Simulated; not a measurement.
Br+, configuration [Ar] 3d10 4s2 4p4.

Calculated with a radial shooting solver on a logarithmic mesh with Libxc functionals: Dirac Kohn-Sham, PBE, spin-unpolarised, spherical densities, point nucleus; open shells fill j = l - 1/2 first.

Energy parts (eV):
| part | energy |
|---|---|
| total | -70916.776 |
| kinetic | 72721.921 |
| electron-nucleus | -170922.505 |
| Hartree | 29783.873 |
| exchange-correlation | -2500.066 |

Orbitals (lengths in bohr, moments of r in powers of bohr; r(max) is where P^2 peaks; r(90%) holds 90 % of the orbital's charge):
| orbital | occ. | eigenvalue (eV) | <r^4> | r(90%) | r(max) | <1/r> | small-component weight |
|---|---|---|---|---|---|---|---|
| 1s1/2 | 2 | -13324.71 | 0.00001560 | 0.0764 | 0.02791 | 35.66 | 1.61e-02 |
| 2s1/2 | 2 | -1743.425 | 0.003099 | 0.293 | 0.1593 | 7.956 | 3.18e-03 |
| 2p1/2 | 2 | -1571.056 | 0.002134 | 0.266 | 0.1252 | 7.922 | 3.18e-03 |
| 2p3/2 | 4 | -1523.551 | 0.002308 | 0.272 | 0.1285 | 7.662 | 3.10e-03 |
| 3s1/2 | 2 | -249.0786 | 0.1944 | 0.821 | 0.4842 | 2.606 | 7.66e-04 |
| 3p1/2 | 2 | -189.1498 | 0.2242 | 0.851 | 0.4754 | 2.488 | 7.15e-04 |
| 3p3/2 | 4 | -182.3141 | 0.2413 | 0.866 | 0.4841 | 2.426 | 6.95e-04 |
| 3d3/2 | 4 | -78.4261 | 0.3998 | 0.968 | 0.4294 | 2.163 | 5.74e-04 |
| 3d5/2 | 6 | -77.3401 | 0.4110 | 0.975 | 0.4322 | 2.147 | 5.68e-04 |
| 4s1/2 | 2 | -30.3246 | 14.73 | 2.42 | 1.408 | 0.8133 | 1.18e-04 |
| 4p1/2 | 2 | -17.8017 | 32.05 | 2.94 | 1.607 | 0.6786 | 8.50e-05 |
| 4p3/2 | 2 | -17.2332 | 34.57 | 3.00 | 1.637 | 0.6642 | 8.22e-05 |

The highest occupied level is 4p3/2 at -17.233 eV. The density falls to 0.001 e/bohr^3 at r = 3.82 bohr. Summed over all electrons, <r^2> = 31.40 bohr^2, which gives a Langevin (diamagnetic) susceptibility term of -24.9 x 10^-6 cm^3/mol. For comparison, the ionisation energy in NIST's Atomic Spectra Database is 21.591 eV (measured). In exact Kohn-Sham theory the highest level is minus the ionisation energy, but local and semilocal functionals leave it too shallow, through self-interaction and a potential that decays too fast; potentials with the right tail come closer.

Beside tabulated values, note that spin-unpolarised runs miss the spin-polarisation part of the exchange energy of open shells.

Time and hardware: the calculation behind this took 0.16 s (wall time) on one thread (processor not recorded).
